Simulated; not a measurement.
C$_{6}$H$_{3}$FSn (`C#[C][Sn]([F])([C]#C)[C]#C`). The species carries charge 0 and has multiplicity 1. Sn takes the def2 core potential.

```xyz
11

C     2.278    0.561    2.097
C     1.562    0.250    1.180
Sn    0.324   -0.274   -0.376
F     1.418   -1.196   -1.639
C    -1.137   -1.602    0.193
C    -1.998   -2.373    0.535
C    -0.436    1.361   -1.363
C    -0.886    2.323   -1.931
H     2.916    0.835    2.907
H    -2.758   -3.059    0.834
H    -1.283    3.173   -2.438
```

Question: List the harmonic frequencies (cm⁻¹, unscaled) at PBE0-D4/def2-TZVP. (Best estimate.)

Answer: Computed: 68, 68, 76, 120, 121, 195, 248, 248, 295, 295, 296, 458, 484, 484, 634, 732, 732, 732, 738, 738, 739, 2161, 2161, 2162, 3462, 3462, 3463.

Question: Is this a minimum?

Answer: Yes, all 27 modes are real.

Question: Give the ideal-gas thermochemistry at 298.15 K and 1 bar (rigid rotor, harmonic oscillator; point group C3v, symmetry number 3).

Answer: Zero-point energy 151.8 kJ/mol; H(298) − E = 182.8 kJ/mol; entropy 428.1 J/(mol·K), of which translation 175.7, rotation 115.1, vibration 137.2; G(298) − E = 55.2 kJ/mol. Modes under 100 cm⁻¹ are hindered rotations or soft bends, so the harmonic entropy is rough.

Question: And at 400, 500, 600, 800 and 1000 K?

Answer: 
| T (K) | H − E (kJ/mol) | S (J/mol/K) | G − E (kJ/mol) |
| --- | --- | --- | --- |
| 400 | 199.9 | 477.0 | 9.1 |
| 500 | 218.0 | 517.4 | -40.7 |
| 600 | 237.1 | 552.2 | -94.2 |
| 800 | 277.5 | 610.2 | -210.7 |
| 1000 | 320.0 | 657.7 | -337.6 |

Question: Rotational constants (cm⁻¹)?

Answer: 0.04365, 0.04361, 0.03093.

Wall times of runs on this molecule (11 atoms): PBE0-D4/def2-TZVP relaxation, 97 s; PBE0-D4/def2-TZVP vibrational analysis, 13 min. They ran on 4 threads of Intel Xeon at 2.5 GHz. The hosts were shared, so the times are rough. The program was a development build.
